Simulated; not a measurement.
Basis sets compared for La(3-CNacac)3 (C₁₈H₁₈LaN₃O₆). Total charge 0; singlet. Geometry PBE-D4/def2-SVP. The program on 2 threads of AMD EPYC 7R13 on a shared host and a share (18 GiB) of an NVIDIA H100 80GB HBM3; times are rough, and most runs start from earlier orbitals.

Cartesian coordinates in Å:
```
La -0.002 0.001 -0.005
O -1.536 1.434 -1.219
C -2.133 2.552 -1.102
C -3.030 2.995 -2.232
C -1.990 3.403 0.048
C -2.709 4.635 0.067
N -3.300 5.653 0.084
C -1.162 3.083 1.180
C -1.092 4.056 2.331
O -0.481 2.012 1.262
H -4.065 3.157 -1.868
H -2.693 3.971 -2.639
H -3.027 2.233 -3.031
H -2.102 4.233 2.755
H -0.420 3.660 3.112
H -0.728 5.045 1.984
O 1.023 -0.781 -2.060
C 2.157 -0.828 -2.633
C 2.236 -1.473 -3.995
C 3.358 -0.297 -2.045
C 4.574 -0.407 -2.782
N 5.579 -0.497 -3.388
C 3.401 0.338 -0.756
C 4.720 0.860 -0.243
O 2.374 0.486 -0.018
H 2.622 -0.753 -4.746
H 2.951 -2.320 -3.986
H 1.234 -1.828 -4.297
H 5.144 1.609 -0.942
H 4.579 1.313 0.755
H 5.467 0.041 -0.182
O -1.589 -1.833 -0.006
C -1.957 -2.811 0.719
C -3.067 -3.695 0.205
C -1.368 -3.107 1.997
C -1.864 -4.232 2.723
N -2.272 -5.158 3.324
C -0.308 -2.333 2.586
C 0.233 -2.743 3.933
O 0.204 -1.314 2.023
H -2.721 -4.746 0.120
H -3.918 -3.709 0.917
H -3.406 -3.331 -0.781
H 0.622 -3.781 3.899
H 1.036 -2.049 4.238
H -0.575 -2.743 4.694
```

In the def2 sets La takes a core potential; there is no spin–orbit coupling. Single mean-field runs in def2-SVP, def2-TZVP are fitted with def2-universal-jkfit.

```
           level  functions  energy (Eh)  HOMO (eV)  LUMO (eV)  wall time
 PBE-D4/def2-SVP        500   -1341.8175      -6.07      -2.96      4.7 s
PBE0-D4/def2-SVP        500   -1341.8247      -7.15      -2.09        6 s
```

Task: Estimate the rows for PBE-D4/def2-TZVP, PBE0-D4/def2-TZVP.

Result: 
```json
{"level": "PBE-D4/def2-TZVP", "functions": "985", "energy (Eh)": "-1343.2583", "HOMO (eV)": "-6.21", "LUMO (eV)": "-3.10", "wall time": "9.5 s"}
{"level": "PBE0-D4/def2-TZVP", "functions": "985", "energy (Eh)": "-1343.2554", "HOMO (eV)": "-7.24", "LUMO (eV)": "-2.19", "wall time": "8.5 s"}
```
